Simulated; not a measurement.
Species: Bk XXIII. Configuration: [Xe] 4f14 5d7.

Calculated with a radial shooting solver on a logarithmic mesh with Libxc functionals: non-relativistic Kohn-Sham, TPSS, spin-polarised, spherical densities, point nucleus; open shells are filled with parallel spins first (spin-orbit coupling, left out, can overturn this in heavy ions); meta-GGA in the generalised Kohn-Sham scheme; relativity is left out, which matters for an element this heavy.

Energy parts (eV):
total: -787392.12
kinetic: 787266.12
electron-nucleus: -1829222.86
Hartree: 266916.22
exchange-correlation: -12351.60

Orbitals (lengths in bohr, moments of r in powers of bohr; <r^-3> diverges for s and p1/2; r(90%) holds 90 % of the orbital's charge):
| orbital | occ. | eigenvalue (eV) | <r^-3> | r(90%) | <r> |
|---|---|---|---|---|---|
| 1s up | 1 | -112701.8 | - | 0.0277 | 0.01558 |
| 1s down | 1 | -112701.8 | - | 0.0277 | 0.01558 |
| 2s up | 1 | -20178.61 | - | 0.0996 | 0.06508 |
| 2s down | 1 | -20177.59 | - | 0.0996 | 0.06508 |
| 2p up | 3 | -19569.58 | 33180 | 0.0884 | 0.05485 |
| 2p down | 3 | -19568.82 | 33190 | 0.0884 | 0.05485 |
| 3s up | 1 | -5551.307 | - | 0.235 | 0.1613 |
| 3s down | 1 | -5550.948 | - | 0.235 | 0.1612 |
| 3p up | 3 | -5251.254 | 7608 | 0.227 | 0.1527 |
| 3p down | 3 | -5250.881 | 7609 | 0.227 | 0.1527 |
| 3d up | 5 | -4693.103 | 1393 | 0.203 | 0.1321 |
| 3d down | 5 | -4692.398 | 1393 | 0.203 | 0.1321 |
| 4s up | 1 | -1804.882 | - | 0.482 | 0.3396 |
| 4s down | 1 | -1804.465 | - | 0.482 | 0.3396 |
| 4p up | 3 | -1663.422 | 2034 | 0.485 | 0.3380 |
| 4p down | 3 | -1662.878 | 2033 | 0.485 | 0.3380 |
| 4d up | 5 | -1399.940 | 345.4 | 0.488 | 0.3318 |
| 4d down | 5 | -1399.115 | 345.3 | 0.487 | 0.3317 |
| 4f up | 7 | -1034.160 | 92.25 | 0.479 | 0.3134 |
| 4f down | 7 | -1033.217 | 92.31 | 0.479 | 0.3132 |
| 5s up | 1 | -753.0750 | - | 0.923 | 0.6632 |
| 5s down | 1 | -748.4759 | - | 0.924 | 0.6629 |
| 5p up | 3 | -693.3778 | 575.6 | 0.952 | 0.6796 |
| 5p down | 3 | -688.7694 | 577.0 | 0.952 | 0.6796 |
| 5d up | 5 | -585.8611 | 90.44 | 1.01 | 0.7157 |
| 5d down | 2 | -581.3284 | 90.47 | 1.02 | 0.7164 |

The highest occupied level is 5d down at -581.33 eV. The spin density at the nucleus is -3.465 e/bohr^3 (1s -0.026, 2s -1.591, 3s -1.332, 4s 1.508, 5s -2.025).

Time and hardware: the calculation behind this took 0.32 s (wall time) on one thread (processor not recorded).
